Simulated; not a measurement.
A set of 12 reactions (ligand exchange), with CCSD(T)/CBS values in kJ/mol:

```json
{"reaction": "`C=[CH][ZnH]` + `NCF` → `FC[NH][ZnH]` + `C=C`", "ΔE": "-37.1"}
{"reaction": "`BN(B)CC=C` + `B[SiH2]O` → `BO[SiH2]B` + `BNCC=C`", "ΔE": "-41.9"}
{"reaction": "`[AlH2][O]B1CC1` + `N[SiH2]S` → `N[SiH2][S][AlH2]` + `OB1CC1`", "ΔE": "13.2"}
{"reaction": "`[OH][Ga]([OH])[Cl]` + H₂Se → `[OH][Ga]([OH])[SeH]` + HCl", "ΔE": "10.0"}
{"reaction": "`[CH3][Sn][F]` + HCl → `[CH3][Sn][Cl]` + H–F", "ΔE": "-36.8"}
{"reaction": "`[CH3][AlH][N]=C=O` + `CBN` → `CB[NH][AlH][CH3]` + `N=C=O`", "ΔE": "72.8"}
{"reaction": "`CC(C)[Si]F` + HBr → `F[Si]Br` + `CCC`", "ΔE": "-158.3"}
{"reaction": "`[NH]=[Mo](=[NH])([OH])[Cl]` + NH₃ → `[NH]=[Mo](=[NH])([NH2])[OH]` + HCl", "ΔE": "75.9"}
{"reaction": "`OB(F)[SiH2][SiH3]` + H₂S → `[SiH3][SiH2]S` + `OBF`", "ΔE": "-73.8"}
{"reaction": "`CO[Si](N)(F)[SiH3]` + H–F → `N[Si](F)(F)[SiH3]` + CH₃OH", "ΔE": "-36.0"}
{"reaction": "`C[SiH2][SiH](C)F` + HCl → `C[SiH2][SiH](F)Cl` + CH₄", "ΔE": "-108.0"}
{"reaction": "`N[SiH2]N[SiH](N)Cl` + `O=CO` → `N[SiH2]OC=O` + `N[SiH](N)Cl`", "ΔE": "-24.9"}
```

Isolated molecules relaxed with PBE0-D4/def2-TZVP; ΔE leaves out vibrations. CCSD(T)/CBS adds triple-zeta CCSD(T) − MP2 to the extrapolated MP2 energy (def2 sets, frozen cores). This one scheme is used for every species. Functionals use def2-TZVPP. B3LYP here is the variant with VWN-RPA as its local correlation; programs differ in this. Elements past krypton have def2 core potentials. For Br, Ga, Mo, Se, Sn outer-core shells are correlated without core-valence functions, which leaves a few kJ/mol of doubt a bond. Scalar relativity is left out up to krypton. One conformer a species, not always the lowest.

(1) Give the mean, mean absolute and largest difference (level minus CCSD(T)/CBS, kJ/mol) for: PBE-D4, r2SCAN-D4, PBE0-D4, B3LYP-D4, ωB97M-V, B2PLYP, r2SCAN, PBE0, HF/def2-TZVPP, SCS-MP2/def2-TZVPP, CCSD/def2-TZVPP, SCS-MP2/def2-QZVPP, HF/CBS(def2), MP2/CBS(def2). (An estimate is asked.)

The largest T1 diagnostic in the set is 0.022, for `[NH]=[Mo](=[NH])([NH2])[OH]` (customary mark 0.02).

CCSD(T)/CBS is a level of theory with its own doubt, and the functionals carry their triple-zeta basis error, so these figures describe this set and don't rank the functionals.

Results:

(1) Computed: 
| level | mean | mean absolute | largest |
| --- | --- | --- | --- |
| PBE-D4 | 0.3 | 4.8 | -10.8 |
| r2SCAN-D4 | -0.1 | 3.4 | -7.3 |
| PBE0-D4 | 0.1 | 3.4 | -9.8 |
| B3LYP-D4 | 0.4 | 3.5 | 5.9 |
| ωB97M-V | 0.2 | 2.7 | 5.5 |
| B2PLYP | -0.2 | 4.8 | -8.8 |
| r2SCAN | -0.5 | 3.8 | -8.9 |
| PBE0 | -0.6 | 4.0 | -8.3 |
| HF/def2-TZVPP | -1.4 | 10.8 | 18.1 |
| SCS-MP2/def2-TZVPP | 1.0 | 2.7 | 8.3 |
| CCSD/def2-TZVPP | 1.2 | 2.9 | -4.9 |
| SCS-MP2/def2-QZVPP | 0.3 | 3.5 | 10.7 |
| HF/CBS(def2) | -1.4 | 11.4 | 20.8 |
| MP2/CBS(def2) | -0.5 | 4.5 | 15.4 |

Wall times of runs on species here (2 to 15 atoms): PBE-D4/def2-TZVPP single point (44 runs), 0.2 to 4.1 s each on 2 to 4 threads, plus one NVIDIA H100 GPU for 2 of the runs; B3LYP-D4/def2-TZVPP single point (44 runs), 0.25 to 8.5 s each on 2 to 4 threads, plus one NVIDIA H100 GPU for 2 of the runs; B97M-V/def2-TZVPP single point (37 runs), 0.45 to 15 s each on 2 to 4 threads; CCSD(T)/def2-QZVPP single point (13 runs), 0.75 s to 8 min each on 2 to 4 threads, plus one NVIDIA H100 GPU for one of the runs; PBE0-D4/def2-TZVP relaxation (44 runs), 0.6 s to 3.4 min each on 2 to 4 threads, plus one NVIDIA H100 GPU for 3 of the runs; PBE0-D4/def2-TZVP vibrational analysis (37 runs), 1.2 s to 3.9 min each on 2 to 4 threads, plus one NVIDIA H100 GPU for one of the runs. They ran on various AMD EPYC, Arm Neoverse and Intel Xeon processors (where recorded). Some hosts and some GPUs were shared with other jobs. The program was a development build.
